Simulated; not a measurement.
Task: These are the eigenvalues of the occupied orbitals of an atom or ion with whole-number occupations (eV). Method: scalar-relativistic Kohn-Sham, BLYP, spin-unpolarised, spherical densities, point nucleus; computed with a radial shooting solver on a logarithmic mesh with Libxc functionals.

1s: -135847.0
2s: -26033.32
2p: -21068.31
3s: -6702.503
3p: -5346.181
3d: -4292.262
4s: -1768.279
4p: -1327.027
4d: -925.8379
4f: -514.9064
5s: -402.3836
5p: -261.9682
5d: -126.1761
6s: -56.0965
6p: -23.9304
7s: -3.8920
5f: -3.8234

Which element is it, and in what charge state? The configuration may be excited.

Result: Z = 98, californium, charge 0: Cf in [Rn] 5f10 7s2. The list shows which subshells hold electrons but not how many an open one holds; the 1s level, -4992.3 hartree, gives Z - s = 99.9 by -(Z - s)^2/2, which with screening and relativity narrows Z to a few neighbours, and the depths of the outer levels then fix element, charge and occupations together.

The run behind this needed 0.27 s on one thread (processor not recorded).
